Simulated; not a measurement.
Reactions of `CC(=S)O[SiH2]O`.

Computed with an electronic-structure code on PBE0-D4/def2-TZVP structures; ΔE is electronic, products minus reactants. CCSD(T)/CBS is the MP2 limit (def2-TZVPP, def2-QZVPP) plus CCSD(T) − MP2 in def2-TZVPP, frozen cores. This one scheme is used for every species, atoms too. Functionals use def2-TZVPP. No spin–orbit coupling; open shells (•) take unrestricted orbitals. Spin–orbit coupling would lower the free atoms: a little for C, O, S, Si. Bonds to Ge are less sure, by a few kJ/mol each and by 10 to 20 or more in all where they break to atoms, as the def2 sets lack core-valence functions. Scalar relativity is left out up to krypton. Each species was taken in one conformer, which may not be the lowest.

```
                                                                               reaction  HF/CBS(def2) (kJ/mol)  PBE0-D4 (kJ/mol)  PBE-D4 (kJ/mol)  ωB97X-V (kJ/mol)
                                                `CC(=S)O[SiH2]O` → `CC(O)=S` + `O[SiH]`                    262               259              241               266
                     `CC(=S)O[SiH2]O` + `[NH2][AlH2]` → `CC(=S)[NH][AlH2]` + `O[SiH2]O`                    -47               -48              -46               -43
                                                     `CC(=S)O[SiH2]O` → `O[Si]1(S)CCO1`                    -87              -115             -103              -112
`CC(=S)O[SiH2]O` + `Cl[SiH2][SiH2][GeH3]` → `O[SiH2][SiH2][SiH2]Cl` + `CC(=S)[O][GeH3]`                    107               102               95               102
                                       `CC(=S)O[SiH2]O` → 2 C• + 6 H• + 2 O• + S• + Si•                   3308              4639             4746              4660
  `CC(=S)O[SiH2]O` + `C=[C]([AlH2])[GeH3]` → `C=[C]([AlH2])[SiH2]O` + `CC(=S)[O][GeH3]`                     58                55               52                56
                                                      `CC(=S)O[SiH2]O` → `O=COC[SiH2]S`                    155               140              132               140
                                    `CC(=S)O[SiH2]O` + `C#CO` → `C#COC` + `O[SiH2]OC=S`                     47                65               61                60
                                                    `CC(=S)O[SiH2]O` → `OC(=S)OC[SiH3]`                    277               251              241               256
                                        `CC(=S)O[SiH2]O` + NH₃ → `CC(N)=S` + `O[SiH2]O`                    -63               -57              -54               -54
```

(1) Give the CCSD(T)/CBS values in the same order. (An estimate is asked.)

Largest T1 diagnostic: 0.017, for `CC(=S)[NH][AlH2]`.

Answers

(1) Computed: 261, -47, -105, 107, 4656, 61, 161, 63, 277, -52 kJ/mol.

Wall times of runs on species here (4 to 12 atoms): PBE-D4/def2-TZVPP single point (19 runs), 0.4 to 12 s each on 2 to 4 threads, plus one NVIDIA H100 GPU for 4 of the runs; wB97X-V/def2-TZVPP single point (19 runs), 0.95 to 31 s each on 2 to 4 threads, plus one NVIDIA H100 GPU for 4 of the runs; CCSD(T)/def2-QZVPP single point (5 runs), 8.5 to 77 s each on 2 to 4 threads, plus one NVIDIA H100 GPU for one of the runs; PBE0-D4/def2-TZVP vibrational analysis (10 runs), 6 s to 4.2 min each on 2 to 4 threads. They ran on various AMD EPYC, Arm Neoverse and Intel Xeon processors (where recorded). Some hosts and some GPUs were shared, so the times are rough. The program was a development build.
